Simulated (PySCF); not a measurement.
Cl₂FGaH₂O, neutral, multiplicity 1. Atoms are numbered in the order given.

```xyz
7

Ga     0.1861    -0.0326    -0.0713
F      1.6559    -1.0365    -0.2075
Cl    -0.1742     0.8327     1.8846
Cl    -0.5711     0.8825    -1.8575
O     -0.8518    -1.8263     0.2696
H     -1.1195    -1.7850     1.2135
H     -0.0680    -2.4226     0.2476
```
Charge 0, spin multiplicity 1.

Geometry: PBE-D3(BJ)/def2-SVP. The structure was generated by enumeration; whether it is a known compound was not checked.

All values below come from PySCF with PBE-D3(BJ)/def2-SVP.

Frequencies are harmonic and unscaled.

Computed vibrational spectrum:
| mode | ν (cm⁻¹) | IR (km/mol) | moving atoms (share of kinetic energy) |
|---|---|---|---|
| 1 | 90 | 0.1 | O 44 %, Cl 19 %, H 16 %, F 11 %, Ga 10 % |
| 2 | 107 | 3.9 | O 41 %, Cl 37 % |
| 3 | 118 | 6.9 | Cl 59 %, Ga 23 % |
| 4 | 161 | 13.5 | F 60 %, Cl 22 %, Ga 14 % |
| 5 | 176 | 62.1 | F 41 %, Ga 30 %, Cl 17 % |
| 6 | 290 | 67.6 | H 92 % |
| 7 | 336 | 14.0 | O 71 %, Ga 18 %, H 8 % |
| 8 | 375 | 19.3 | Cl 83 %, Ga 12 % |
| 9 | 441 | 81.1 | Cl 56 %, Ga 39 % |
| 10 | 595 | 314.9 | H 75 %, O 15 % |
| 11 | 637 | 29.9 | F 50 %, H 35 %, Ga 9 % |
| 12 | 695 | 54.7 | H 57 %, F 24 %, Ga 14 % |
| 13 | 1560 | 67.0 | H 93 % |
| 14 | 3580 | 66.1 | H 96 % |
| 15 | 3682 | 133.4 | H 93 % |
